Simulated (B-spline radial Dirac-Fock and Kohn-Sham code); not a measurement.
Form factor and incoherent scattering function of Hs⁸⁹⁺

System: Hs⁸⁹⁺, configuration [Ar] 3d1 (predicted ground configuration).

Input file task.json (cfg lists n, l and occupation; rrms is the nuclear radius in fm):

```json
{"items": [{
  "Z": 108,
  "q": 89,
  "cfg": [[1, 0, 2], [2, 0, 2], [2, 1, 6], [3, 0, 2], [3, 1, 6], [3, 2, 1]],
  "A": 269,
  "rrms": 5.9666,
  "do": ["scatter"],
  "s": [0.0, 0.06, 0.07, 0.09, 0.11, 0.14, 0.17, 0.21, 0.26, 0.32, 0.4, 0.49, 0.6, 0.75, 0.92, 1.14, 1.41, 1.74, 2.15, 2.66, 3.29, 4.07, 5.02],
  "pz": [0, 0.1, 0.2, 0.3, 0.4, 0.5, 0.6, 0.8, 1.0, 1.2, 1.4, 1.6, 1.8, 2.0, 2.5, 3.0, 4.0, 5.0, 7.0, 10.0, 15.0, 20.0, 30.0, 40.0, 60.0, 100.0],
  "hv_scatter": [1000, 5000, 8047.8, 10000, 30000, 50000, 200000, 1000000]
}]}
```

Run with: `python xray_run.py task.json out`

Level of theory: Dirac-Fock densities; a radial finite-basis atomic code. f₀ is the Fourier transform of the spherical electron density, S the Waller-Hartree incoherent function, and s = sin θ/λ. The electron scattering factor follows from the Mott-Bethe formula f_e = 0.023934 Å⁻¹·(Z − f₀)/s².

| s (Å⁻¹) | f₀ | S | f_e (Å) |
| --- | --- | --- | --- |
| 0 | 19.000 | 0.000 | – |
| 0.06 | 18.996 | 0.004 | 591.728 |
| 0.07 | 18.995 | 0.006 | 434.746 |
| 0.09 | 18.991 | 0.010 | 263.005 |
| 0.11 | 18.987 | 0.015 | 176.070 |
| 0.14 | 18.979 | 0.024 | 108.706 |
| 0.17 | 18.968 | 0.035 | 73.733 |
| 0.21 | 18.952 | 0.053 | 48.328 |
| 0.26 | 18.926 | 0.082 | 31.537 |
| 0.32 | 18.888 | 0.123 | 20.828 |
| 0.4 | 18.826 | 0.192 | 13.339 |
| 0.49 | 18.739 | 0.286 | 8.898 |
| 0.6 | 18.612 | 0.425 | 5.943 |
| 0.75 | 18.399 | 0.654 | 3.812 |
| 0.92 | 18.106 | 0.964 | 2.542 |
| 1.14 | 17.655 | 1.432 | 1.664 |
| 1.41 | 17.005 | 2.087 | 1.095 |
| 1.74 | 16.096 | 2.966 | 0.727 |
| 2.15 | 14.854 | 4.104 | 0.482 |
| 2.66 | 13.254 | 5.492 | 0.320 |
| 3.29 | 11.376 | 7.058 | 0.214 |
| 4.07 | 9.422 | 8.711 | 0.142 |
| 5.02 | 7.714 | 10.314 | 0.095 |

f₀ starts at the number of electrons, 19, and has fallen to half at s ≈ 4.04 Å⁻¹. The sum of ⟨r²⟩ over the electrons is 0.1488 bohr². For an ion f_e diverges as s goes to zero, because of the net charge.

Values without a named source are computed, but for edge energies of neutral atoms, which are taken from tables.
